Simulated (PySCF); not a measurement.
## Radial density of Po (polonium, neutral)

UHF, [Xe] 4f14 5d10 6s1 6p5, high-spin 3P determinant (an excited configuration). All numbers are calculated (PySCF 2.14, the spin-free X2C one-electron Hamiltonian (Gaussian nucleus), in x2c-TZVPPall with one added diffuse shell each of s, p, d, f type (12s8p7d4f, 99 functions)).

```tsv
r (bohr)	4πr²ρ (e/bohr)	4πr²(ρα − ρβ)
0.0126	116.9	0.0077
0.0212	104.3	0.0122
0.0356	144.0	0.0313
0.0598	148.9	-0.0024
0.101	132.4	0.0247
0.169	128.9	0.0126
0.285	94.62	0.0974
0.479	65.64	0.0353
0.806	28.02	0.1024
1.36	10.85	0.5074
2.28	3.453	1.2001
3.83	0.8544	0.0971
6.45	0.04513	-0.0154
10.8	0.0002363	-0.0002
```

Densities and radii are taken from the X2C orbitals without a picture-change correction, which distorts them close to the nucleus.

Spin-orbit coupling, absent here, splits the open shell strongly.

Where is the radial spin density 4πr²(ρα − ρβ) most negative, and why is it negative at all?

Around r = 6.45 bohr, down to -0.0154 e/bohr: exchange with the open shell polarises the paired shells in an unrestricted calculation.
